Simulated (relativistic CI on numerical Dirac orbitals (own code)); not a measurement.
## The 6d ions of charge 2+

Computed by Dirac-Coulomb-Breit CI, KLI orbitals optimised for each configuration, QED by a radiative potential, valence Slater integrals scaled by 0.75 (own radial code, finite nucleus).

Each species is treated in one configuration, given outside its closed core, with all valence electrons in the open shell. Radial values are for the open shell of highest l, unscaled and averaged over j; ζ includes the Breit term. Labels give the leading LS character, summed over repeated terms.

| Ion | Configuration | Its lowest level | LS weight (%) | ⟨r⟩ (bohr) | ⟨r²⟩ (bohr²) | F² (cm⁻¹) | F⁴ (cm⁻¹) | ζ (cm⁻¹) |
| --- | --- | --- | --- | --- | --- | --- | --- | --- |
| Lr²⁺ | 6d | ²D3/2 | 100 | 2.467 | 7.07 |  |  | 1640 |
| Rf²⁺ | 6d² | ³F2 | 90 | 2.331 | 6.3 | 44640 | 29430 | 2312 |
| Db²⁺ | 6d³ | ⁴F3/2 | 81 | 2.209 | 5.643 | 47280 | 31260 | 3025 |
| Sg²⁺ | 6d⁴ | ⁵D0 | 54 | 2.102 | 5.099 | 49830 | 33040 | 3780 |
| Bh²⁺ | 6d⁵ | ⁶S5/2 | 66 | 2.007 | 4.645 | 52290 | 34750 | 4578 |
| Hs²⁺ | 6d⁶ | ⁵D4 | 62 | 1.924 | 4.261 | 54650 | 36400 | 5422 |
| Mt²⁺ | 6d⁷ | ⁴F9/2 | 73 | 1.849 | 3.932 | 56940 | 37990 | 6312 |
| Ds²⁺ | 6d⁸ | ³F4 | 92 | 1.781 | 3.647 | 59150 | 39540 | 7252 |
| Rg²⁺ | 6d⁹ | ²D5/2 | 100 | 1.72 | 3.398 |  |  | 8241 |

NIST ASD lists another ground level for Lr²⁺ (2S1/2), Rf²⁺ (1S0), Db²⁺ (3/2), Sg²⁺ (1), Bh²⁺ (1/2), Hs²⁺ (3).

At low charge ζ of a weakly bound d or f electron comes out too small.

Run times: 9 timed runs behind this took 0.27 to 0.41 s of wall time each (median 0.38 s), on one thread (processor not recorded).
